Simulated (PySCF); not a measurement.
An unknown is described by computed data only.

Formula: C5H10O2.

| Property | Result |
| --- | --- |
| 13C NMR | chemical shifts (computed TMS as zero) by class: 183.6 (1 C), 40.5 (1 C), 29.0 (3 C) ppm [GIAO PBE0/pcSseg-1] |
| Dipole | 1.75 D [PBE0/pcSseg-1] |
| 1H NMR | chemical shifts (computed TMS as zero) by class: 5.93 (1 H), 1.29 (9 H) ppm [GIAO PBE0/pcSseg-1] |
| Rotational structure | rotational constants A, B, C: 3.348, 2.394, 2.010 GHz [GFN2-xTB] |
| NMR, other nuclei | isotropic shieldings of nuclei other than C and H, by class: -100 (1 O), 133 (1 O) ppm [GIAO PBE0/pcSseg-1] |

Gas-phase values; electronic properties from PySCF, density fitting. Levels stand in brackets. The structure is a single GFN2-xTB conformer in the gas phase; no vibrational or solvent corrections. NMR values are class means; diastereotopic atoms form classes of their own.

Task: Give a SMILES that accounts for the data.

Result: Numbering: `[CH3:1][C:2]([CH3:3])([CH3:4])[C:5](=[O:6])[OH:7]`. Its formula, C5H10O2, gives 1 degree of unsaturation: 0 rings and 1 π bond in the structure found. 5 carbons fall into 3 classes; from least to most shielded: carboxylic acid carbon [C5] (183.6 ppm), sp3 carbon next to a carbonyl [C2] (40.5 ppm), methyl carbon [C1/C3/C4] (29.0 ppm, 3 C). Hydrogen classes from least to most shielded: 1 H on an acid hydroxyl oxygen, O7 (5.93 ppm), 9 H on 3 methyl carbons, C1/C3/C4 (1.29 ppm, a mean of values up to 1.1 ppm apart in this geometry). The other shieldings belong to: -100 ppm, acid carbonyl oxygen [O6]; 133 ppm, acid hydroxyl oxygen [O7]. The optimised geometry has point group Cs and is an asymmetric top. Structure: `CC(C)(C)C(=O)O`. Computed isomers that give other values at the same levels: `CCCC(=O)OC` (rotational constant A: 4.681 GHz; this holds for the one conformer computed); `COCCCC=O` (13C chemical shifts (computed TMS as zero) by class: 207.5 (1 C), 74.1 (1 C), 61.3 (1 C), 43.5 (1 C), 25.4 (1 C) ppm); `CC(=O)OC(C)C` (13C chemical shifts (computed TMS as zero) by class: 175.8 (1 C), 69.8 (1 C), 24.0 (1 C), 23.5 (2 C) ppm). The assignments are read from this structure; whether some other isomer fits the data as well wasn't checked.

Conformer computed: `[CH3:1][C:2]([CH3:3])([CH3:4])[C:5](=[O:6])[OH:7]`: C1–C2–C5–O6 0°, H–O7–C5–C2 180°.

Run times: 4 timed runs behind this (inputs of 17 atoms) needed 16 to 70 s of wall time each, on one thread (processor not recorded).
